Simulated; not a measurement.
Pa75+, 16 electrons, occupied as [Ne] 3s2 3p4. Calculated with a radial shooting solver on a logarithmic mesh with Libxc functionals: scalar-relativistic Kohn-Sham, SCAN, spin-polarised, spherical densities, finite nucleus; open shells are filled with parallel spins first (spin-orbit coupling, left out, can overturn this in heavy ions); meta-GGA in the generalised Kohn-Sham scheme; Fermi nuclear charge, rms radius 5.6995 fm.

Radial electron density D(r) = 4 pi r^2 rho(r):

r (bohr),D(r) (e/bohr),spin D(r)
0.0006118,10.63,0.000536
0.0006843,12.43,0.000678
0.0007593,14.34,0.000851
0.0008493,16.69,0.00110
0.0009424,19.19,0.00140
0.001046,22.01,0.00181
0.00117,25.46,0.00240
0.001298,29.06,0.00314
0.00144,33.08,0.00415
0.001611,37.91,0.00564
0.001787,42.88,0.00754
0.001999,48.75,0.0104
0.002218,54.70,0.0140
0.002461,61.09,0.0190
0.002753,68.43,0.0265
0.003055,75.60,0.0362
0.003389,83.00,0.0493
0.003791,91.10,0.0689
0.004207,98.56,0.0940
0.004705,106.3,0.131
0.005221,112.9,0.178
0.005793,118.8,0.241
0.006479,124.0,0.333
0.00719,127.5,0.446
0.008042,129.7,0.608
0.008923,130.0,0.805
0.009901,128.8,1.06
0.01107,125.9,1.40
0.01229,122.1,1.80
0.01363,118.0,2.28
0.01525,113.8,2.89
0.01692,111.2,3.54
0.01893,110.6,4.30
0.021,112.9,5.03
0.0233,118.1,5.72
0.02607,126.7,6.32
0.02892,136.6,6.66
0.03209,146.7,6.66
0.0359,155.4,6.21
0.03983,159.2,5.33
0.04455,156.6,3.94
0.04943,147.3,2.43
0.05485,131.8,1.01
0.06135,110.6,0.0599
0.06808,90.34,0.158
0.07614,71.78,1.67
0.08449,60.36,4.41
0.09375,55.32,8.11
0.1049,55.40,12.4
0.1164,57.39,15.6
0.1291,57.72,17.3
0.1444,53.63,16.9
0.1602,45.35,14.7
0.1792,33.44,11.1
0.1989,22.21,7.48
0.2207,12.93,4.42
0.2468,6.151,2.14
0.2739,2.624,0.932
0.3039,0.9443,0.342
0.3399,0.2550,0.0944
0.3771,0.06113,0.0231
0.4218,0.01019,0.00394
0.4681,0.001490,0.000589

D(r) has 3 maxima, at r = 0.00864, 0.0405, 0.124 bohr, and minima at 0.0183, 0.0984 bohr, inside which lie 1.90, 10.52 electrons.

Timing: the run behind this took 0.1 s on one thread (processor not recorded).
